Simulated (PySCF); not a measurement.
Compound: C8H20GaO4 (charge -1).
Geometry (PBE0-D3(BJ)/def2-SVP, Å), atoms numbered from 1 in this order:
```
atom  x, y, z in Å
C1     1.4127    2.1654   -2.2785
C2     0.0024    1.6070   -2.4239
O3    -0.0945    0.2879   -2.0262
Ga4   -0.2439   -0.1959   -0.2608
O5     0.6463    1.1099    0.7166
C6     0.1935    1.5035    1.9612
C7    -0.9972    2.4504    1.8818
O8     0.5049   -1.8697   -0.0589
C9     1.8181   -2.0719   -0.4439
C10    2.8159   -1.5486    0.5832
O11   -1.9740   -0.2965    0.3663
C12   -2.4942   -1.4513    0.9184
C13   -2.6935   -2.5678   -0.0984
H14    1.6980    2.1441   -1.2152
H15    2.1256    1.5442   -2.8457
H16    1.4813    3.2040   -2.6491
H17   -0.6901    2.2763   -1.8641
H18   -0.3068    1.6882   -3.4903
H19   -0.0971    0.6396    2.6020
H20    1.0207    2.0106    2.5062
H21   -0.7415    3.3272    1.2643
H22   -1.8409    1.9226    1.4102
H23   -1.3080    2.8037    2.8812
H24    2.0424   -1.5974   -1.4254
H25    1.9937   -3.1609   -0.5907
H26    2.6606   -2.0511    1.5523
H27    3.8601   -1.7149    0.2643
H28    2.6514   -0.4703    0.7387
H29   -3.4760   -1.2135    1.3854
H30   -1.8600   -1.8515    1.7416
H31   -3.1501   -3.4612    0.3634
H32   -3.3446   -2.2243   -0.9188
H33   -1.7159   -2.8497   -0.5200
```

Method used: PBE0-D3(BJ)/def2-SVP geometry optimisation, gas phase (PySCF).

Which atoms are bound to Ga4, and at what distances?

4 atoms: O3 1.837 Å, O11 1.843 Å, O8 1.845 Å, O5 1.858 Å. The nearest atom not counted as bound is C9, at 2.79 Å.

List the angles at Ga4.

| angle | degrees | distance of the outer atoms (Å) |
| --- | --- | --- |
| O3–Ga4–O11 | 114.7 | 3.10 |
| O5–Ga4–O8 | 112.7 | 3.08 |
| O3–Ga4–O8 | 108.1 | 2.98 |
| O5–Ga4–O11 | 108.0 | 2.99 |
| O8–Ga4–O11 | 107.1 | 2.97 |
| O3–Ga4–O5 | 106.4 | 2.96 |

What is the shape at Ga4?

Distorted tetrahedral: angles from 106.4° to 114.7°; τ4 = (360° − α − β)/141° = 0.94 with α and β the two widest (0 for a square, 1 for a tetrahedron). The Ga–O distances aren't all alike: 1.837 to 1.858 Å.

What are the other bond lengths?

C1–C2 and 3 like bonds 1.524 Å; C2–O3 and 3 like bonds 1.382 Å. (A selection.)

Give some angles away from the centre.

C1–C2–O3 112.8°, C2–O3–Ga4 122.3°, Ga4–O8–C9 119.2°.

What are the rotational constants (commonest isotopes, rigid rotor)?

A = 613.5, B = 531.7, C = 458.7 MHz: an asymmetric top.

Point group: C1 (no symmetry element, even within 0.4 Å). Charge -1, singlet. The geometry's basis has no diffuse functions, a weakness for an anion. PBE0-D3(BJ)/def2-SVP frequencies: not computed here.

The run took 10 min wall, 23 min CPU on 2 threads, AMD EPYC 9R45 (x86_64), shared host with 96 logical CPUs at a one-minute load of 68, and the process peaked at 2.8 GiB of memory. This is the geometry optimisation.

One conformer stands for the species.
